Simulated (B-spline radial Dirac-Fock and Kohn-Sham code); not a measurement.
Elastic and transport cross sections of protactinium for positrons

The computed values come from a radial B-spline solver: relativistic (Dirac) partial waves in the static field of the Dirac-Fock atom, without polarisation or absorption potentials. Below a few hundred eV the neglected polarisation potential matters, most of all at small angles. σ_tr1 and σ_tr2 weight the cross section with 1 − P₁ and 1 − P₂ of cos θ; "backward" is the share scattered beyond 90°.

| energy (eV) | σ (a₀²) | σ_tr1 (a₀²) | σ_tr2 (a₀²) | σ/σ_tr1 | backward (%) |
| --- | --- | --- | --- | --- | --- |
| 283 | 25.5 | 3.00 | 5.36 | 8.49 | 3.1 |
| 575 | 19.0 | 1.69 | 3.10 | 11.3 | 2.2 |
| 592 | 18.7 | 1.64 | 3.03 | 11.4 | 2.2 |
| 783 | 16.6 | 1.29 | 2.41 | 12.8 | 1.9 |
| 1190 | 13.7 | 0.888 | 1.69 | 15.4 | 1.5 |
| 1830 | 11.1 | 0.591 | 1.15 | 18.8 | 1.2 |
| 3340 | ? | ? | ? | ? | ? |
| 3880 | 7.58 | 0.277 | 0.557 | 27.4 | 0.74 |
| 4970 | 6.64 | 0.213 | 0.433 | 31.1 | 0.63 |
| 7570 | 5.26 | 0.134 | 0.279 | 39.2 | 0.46 |
| 12900 | 3.86 | 0.0716 | 0.154 | 53.9 | 0.30 |
| 14300 | 3.63 | 0.0630 | 0.137 | 57.6 | 0.27 |
| 35400 | 2.09 | 0.0192 | 0.0443 | 109 | 0.11 |
| 59300 | 1.52 | 0.00923 | 0.0221 | 164 | 0.065 |
| 89700 | 1.18 | 0.00502 | 0.0123 | 236 | 0.039 |
| 116000 | 1.02 | 0.00342 | 0.00853 | 299 | 0.028 |

Problem. Fill in the row for 3.34 keV.

Solution. σ = 8.20 a₀², σ_tr1 = 0.323 a₀², σ_tr2 = 0.646 a₀², σ/σ_tr1 = 25.4, backward 0.81 %. The ratio σ/σ_tr1 is roughly the number of elastic collisions that randomise the direction.
